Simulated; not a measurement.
# Worked example: Cd(CH3)Cl + C3H10BN → Cd(CH3)(NH2) + C3H8BCl

Species: Cd(CH3)Cl, singlet; C3H10BN `CC(C)BN`, singlet; Cd(CH3)(NH2), singlet; C3H8BCl `CC(C)BCl`, singlet. The partners trade Cl for NH2: Cd–Cl and B–NH2 bonds give way to Cd–NH2 and B–Cl.

Shapes, held fixed at every level: PBE0-D4/def2-TZVP. Flexible molecules stand in one conformer, not always the lowest. Programs: an electronic-structure code. Electronic energies: no zero-point or thermal term.

At CCSD(T)/def2-TZVPP; 1 Eh = 2625.50 kJ/mol:

```
     species  energy (Eh)
   Cd(CH3)Cl  -667.173143
     C3H10BN  -199.623798
Cd(CH3)(NH2)  -263.265209
     C3H8BCl  -603.464796
```

Work out ΔE of the reaction at this level.


1. Products less reactants: (-263.265209) + (-603.464796) − [(-667.173143) + (-199.623798)] = 0.066936 Eh = +175.7 kJ/mol.

Other levels give +174.5 (PBE-D4/def2-TZVPP) to +222.2 kJ/mol (HF/def2-SVP). No measured value is set beside it here. For atoms past krypton def2 sets carry core potentials with scalar relativity. Outer-core shells of Cd are correlated in most correlated rows, in sets that cover them unevenly. The median of the other levels is +189.2 kJ/mol.

Timing: 27 timed runs behind this (inputs of 6 to 15 atoms) took 0.5 s to 14 min of wall time each (median 3.4 s), on 2 to 4 threads of Arm Neoverse V1 (where recorded). Some hosts were shared, so the times are rough. The program was a development build.
